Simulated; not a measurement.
The praseodymium ion Pr2+, configuration [Xe] 4f2 6p1 (not the ground configuration).

Calculated with a radial shooting solver on a logarithmic mesh with Libxc functionals: scalar-relativistic Kohn-Sham, PBE, spin-polarised, spherical densities, finite nucleus; open shells are filled with parallel spins first (spin-orbit coupling, left out, can overturn this in heavy ions); Fermi nuclear charge, rms radius 4.8919 fm.

Energy parts (hartree):
part                       energy
total                  -9236.0223
kinetic                 9808.6070
electron-nucleus      -22360.0924
Hartree                 3530.4618
exchange-correlation    -214.9988

Orbitals (lengths in bohr, moments of r in powers of bohr; <r^-3> diverges for s and p1/2):
orbital,occ.,eigenvalue (hartree),<r^-3>,<r>,<1/r>
1s up,1,-1537.400,-,0.02410,64.68
1s down,1,-1537.400,-,0.02410,64.68
2s up,1,-248.0529,-,0.1031,14.93
2s down,1,-248.0526,-,0.1031,14.93
2p up,3,-222.0487,8481,0.09055,14.11
2p down,3,-222.0484,8481,0.09055,14.11
3s up,1,-54.22326,-,0.2724,5.430
3s down,1,-54.20251,-,0.2723,5.431
3p up,3,-45.98591,1712,0.2705,5.136
3p down,3,-45.96523,1713,0.2704,5.138
3d up,5,-34.41532,234.1,0.2476,4.873
3d down,5,-34.39921,234.3,0.2475,4.874
4s up,1,-11.49071,-,0.6215,2.271
4s down,1,-11.43265,-,0.6213,2.271
4p up,3,-8.79386,371.6,0.6578,2.094
4p down,3,-8.73528,371.7,0.6576,2.094
4d up,5,-4.93375,41.95,0.7230,1.831
4d down,5,-4.87456,41.96,0.7230,1.831
5s up,1,-2.17168,-,1.467,0.9023
5s down,1,-2.13325,-,1.475,0.8964
5p up,3,-1.48887,56.20,1.683,0.7767
5p down,3,-1.45786,55.00,1.692,0.7708
4f up,2,-0.86044,4.942,1.014,1.287
4f down,0,-0.80646,4.879,1.028,1.277
6p up,1,-0.44454,8.432,4.214,0.2989

The highest occupied level is 6p up at -12.097 eV. The configuration is held as typed, so some empty levels lie below it. The spin density at the nucleus is 0.024 e/bohr^3 (1s -0.050, 2s -0.107, 3s -2.928, 4s -0.290, 5s 3.400). Summed over all electrons, <r^2> = 57.85 bohr^2, which gives a Langevin (diamagnetic) susceptibility term of -45.8 x 10^-6 cm^3/mol. The electron density at the nucleus is 4.336e+05 e/bohr^3 (large components only). The density falls to 0.001 e/bohr^3 at r = 4.70 bohr.

Cost: the run behind this took 0.2 s of wall time on one thread (processor not recorded).
